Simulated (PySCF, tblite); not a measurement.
Isomers of C7H14N2, one GFN2-xTB conformer each. Single-point energies are computed at PBE0/pcSseg-1 (PySCF, gas phase, no added dispersion term), electronic only.

Question: Rank them by PBE0/pcSseg-1 energy, lowest first (kcal/mol).
A. `[CH3:1][NH:2][N:3]([CH:4]1[CH2:5][CH2:6]1)[CH:7]1[CH2:8][CH2:9]1` with C1–N2–N3–C4 -79°, N2–N3–C4–C5 163°, N2–N3–C7–C8 -64°
B. `[CH2:1]=[CH:2][N:3]1[NH:4][CH2:5][CH2:6][C@@H:7]1[CH2:8][CH3:9]` with C1–C2–N3–N4 19°, C6–C7–C8–C9 177°, C2–N3–N4–C5 105°, N3–N4–C5–C6 37°, N4–C5–C6–C7 -26°, C5–C6–C7–C8 126°
C. `[CH3:1][CH2:2][NH:3][N:4]=[C:5]1[CH2:6][CH2:7][CH2:8][CH2:9]1` with C1–C2–N3–N4 -80°, C2–N3–N4–C5 157°, N4–C5–C6–C7 -162°, C5–C6–C7–C8 -34°, C6–C7–C8–C9 40°, C7–C8–C9–C5 -29°
D. `[CH3:1]/[CH:2]=[N:3]\[N:4]=[CH:5]\[C:6]([CH3:7])([CH3:8])[CH3:9]` with C2–N3–N4–C5 -98°
E. `[CH3:1][CH:2]([CH3:3])[C:4]1=[N:5][NH:6][CH2:7][C@H:8]1[CH3:9]` with C1–C2–C4–N5 59°, C4–N5–N6–C7 13°, N5–N6–C7–C8 -17°, N6–C7–C8–C9 -104°, C2–C4–C8–C7 173°
F. `[CH3:1][CH2:2]/[C:3]([CH3:4])=[N:5]\[NH:6][CH:7]1[CH2:8][CH2:9]1` with C1–C2–C3–C4 93°, C3–N5–N6–C7 165°, N5–N6–C7–C8 174°
G. `[CH3:1][CH:2]([CH3:3])[C@H:4]1[CH:5]=[N:6][N:7]([CH3:8])[CH2:9]1` with C1–C2–C4–C5 -47°, C2–C4–C5–N6 114°, C5–N6–N7–C8 152°, N6–N7–C9–C4 -15°, C2–C4–C9–N7 -108°
H. `[CH3:1]/[CH:2]=[N:3]\[N:4]=[C:5](/[CH3:6])[CH:7]([CH3:8])[CH3:9]` with C2–N3–N4–C5 99°, N4–C5–C7–C8 31°
I. `[CH3:1][CH2:2][C@@H:3]1[CH:4]=[N:5][N:6]([CH2:7][CH3:8])[CH2:9]1` with C1–C2–C3–C4 -70°, N5–N6–C7–C8 -150°, C2–C3–C4–N5 -113°, C4–N5–N6–C7 -152°, N5–N6–C9–C3 13°, C2–C3–C9–N6 108°
J. `[CH2:1]=[CH:2][CH2:3][N:4]([NH:5][CH3:6])[CH:7]1[CH2:8][CH2:9]1` with C1–C2–C3–N4 131°, C2–C3–N4–N5 -72°, C3–N4–N5–C6 89°, C3–N4–C7–C8 -89°

Answer: E (0.0), C (1.2), I (4.7), G (5.4), H (13.1), D (16.2), B (16.4), F (26.9), J (48.1), A (49.1).

As drawn, the lowest has a C=N bond, which the highest lacks; the highest has a three-membered ring, which the lowest lacks. Neighbours under 2.5 kcal/mol apart (CC(C)C1=NNC[C@H]1C and CCNN=C1CCCC1; CC[C@@H]1C=NN(CC)C1 and CC(C)[C@H]1C=NN(C)C1; C/C=N\N=C\C(C)(C)C and C=CN1NCC[C@@H]1CC; C=CCN(NC)C1CC1 and CNN(C1CC1)C1CC1) can change places with a better method, another conformer or zero-point energy. GFN2-xTB itself gives, in the same order: 0.3, 0.0, 0.2, 0.2, 11.8, 14.8, 15.3, 24.6, 47.7, 41.0. GFN2-xTB puts CCNN=C1CCCC1 lowest instead; measured from each level's own lowest isomer, the values differ by up to 8.1 kcal/mol (CNN(C1CC1)C1CC1: 41.0 against 49.1).

Question: Which frontier levels, dipoles and rotational constants go with these structures?

Answer: 
| SMILES | HOMO (eV, PBE0/pcSseg-1) | LUMO (eV) | dipole (D) | A, B, C (MHz) |
| --- | --- | --- | --- | --- |
| CC(C)C1=NNC[C@H]1C | -5.74 | 0.54 | 2.17 | 2501, 1249, 1041 |
| CCNN=C1CCCC1 | -5.80 | 0.60 | 1.76 | 4254, 758.3, 718.8 |
| CC[C@@H]1C=NN(CC)C1 | -5.69 | 0.38 | 2.07 | 4126, 868.2, 779.2 |
| CC(C)[C@H]1C=NN(C)C1 | -5.71 | 0.36 | 2.07 | 3610, 1027, 996.4 |
| C/C=N\N=C(/C)C(C)C | -6.50 | 0.19 | 2.16 | 2828, 912.5, 834.4 |
| C/C=N\N=C\C(C)(C)C | -6.68 | 0.07 | 1.95 | 3215, 799.5, 753.9 |
| C=CN1NCC[C@@H]1CC | -5.60 | 1.12 | 2.69 | 2072, 1485, 988.7 |
| CC/C(C)=N\NC1CC1 | -5.60 | 0.68 | 1.77 | 3008, 809.2, 708.9 |
| C=CCN(NC)C1CC1 | -6.35 | 0.28 | 1.09 | 2687, 1050, 833.2 |
| CNN(C1CC1)C1CC1 | -6.30 | 1.45 | 1.32 | 2024, 1484, 959.1 |

Question: What happens when harmonic zero-point energies from GFN2-xTB frequencies are added?

Answer: 
```tsv
SMILES	ZPE (kcal/mol)	electronic (kcal/mol)	with ZPE (kcal/mol)
CC(C)C1=NNC[C@H]1C	127.2	0.0	0.0
CCNN=C1CCCC1	127.5	1.2	1.5
CC[C@@H]1C=NN(CC)C1	127.1	4.7	4.6
CC(C)[C@H]1C=NN(C)C1	126.8	5.4	5.1
C/C=N\N=C(/C)C(C)C	124.6	13.1	10.6
C/C=N\N=C\C(C)(C)C	124.5	16.2	13.5
C=CN1NCC[C@@H]1CC	127.2	16.4	16.5
CC/C(C)=N\NC1CC1	125.6	26.9	25.4
C=CCN(NC)C1CC1	125.0	48.1	46.0
CNN(C1CC1)C1CC1	126.1	49.1	48.0
```

The zero-point energies span 3.0 kcal/mol. The order is unchanged.

Wall times with 23 atoms in the input, where recorded: PBE0/pcSseg-1 NMR shielding in PySCF (10 runs), 39 s to 3.1 min each. They ran on one thread of Arm Neoverse V1 or Arm Neoverse V2 (where recorded). The times give a sense of scale. Some hosts were shared, so the times are rough.
